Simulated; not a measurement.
Species: the lawrencium ion Lr4+. Configuration: [Hg] 5f13 6p5 7s1 (not the ground configuration).

Calculated with a radial shooting solver on a logarithmic mesh with Libxc functionals: scalar-relativistic Kohn-Sham, PBE, spin-polarised, spherical densities, point nucleus; open shells are filled with parallel spins first (spin-orbit coupling, left out, can overturn this in heavy ions).

Energy parts (eV):
part                       energy
total                 -1021644.52
kinetic                1280223.14
electron-nucleus      -2654444.94
Hartree                 368387.42
exchange-correlation    -15810.15

Orbitals (lengths in bohr, moments of r in powers of bohr; <r^-3> diverges for s and p1/2):
orbital	occ.	eigenvalue (eV)	<r>	<r^-3>	<1/r>
1s up	1	-154401.5	0.01138	-	154.8
1s down	1	-154401.4	0.01138	-	154.8
2s up	1	-30250.45	0.04776	-	36.47
2s down	1	-30250.40	0.04776	-	36.47
2p up	3	-23877.19	0.04634	78270	27.99
2p down	3	-23877.12	0.04634	78270	27.99
3s up	1	-7937.880	0.1238	-	13.22
3s down	1	-7937.670	0.1238	-	13.22
3p up	3	-6215.413	0.1312	19870	10.90
3p down	3	-6215.186	0.1312	19870	10.90
3d up	5	-4997.237	0.1202	1955	9.951
3d down	5	-4997.048	0.1202	1955	9.952
4s up	1	-2186.451	0.2653	-	5.788
4s down	1	-2186.276	0.2653	-	5.788
4p up	3	-1627.809	0.2917	5542	4.888
4p down	3	-1627.650	0.2917	5542	4.888
4d up	5	-1163.470	0.3012	507.6	4.402
4d down	5	-1163.293	0.3012	507.6	4.402
4f up	7	-703.1148	0.2897	117.9	4.060
4f down	7	-702.8806	0.2897	117.9	4.060
5s up	1	-550.1923	0.5342	-	2.695
5s down	1	-549.5750	0.5341	-	2.696
5p up	3	-369.7198	0.6101	1468	2.260
5p down	3	-368.9905	0.6098	1469	2.261
5d up	5	-208.2405	0.7005	114.2	1.906
5d down	5	-207.3849	0.6998	114.4	1.908
6s up	1	-119.1229	1.149	-	1.163
6s down	1	-117.7473	1.147	-	1.165
6p up	3	-75.3506	1.426	247.9	0.9074
6p down	2	-73.8446	1.425	248.8	0.9087
5f up	7	-60.6876	0.9438	15.64	1.390
5f down	6	-59.5573	0.9403	15.76	1.395
6d up	0	-39.4209	1.982	11.82	0.6352
7s up	1	-38.3444	2.552	-	0.4998
6d down	0	-37.8781	1.983	11.80	0.6348
7s down	0	-36.8680	2.549	-	0.4998
7p up	0	-28.0243	3.170	50.86	0.4006

The highest occupied level is 7s up at -38.344 eV. The configuration is held as typed, so some empty levels lie below it. Summed over all electrons, <r^2> = 47.41 bohr^2, which gives a Langevin (diamagnetic) susceptibility term of -37.6 x 10^-6 cm^3/mol.

The run behind this took 0.44 s of wall time on one thread (processor not recorded).
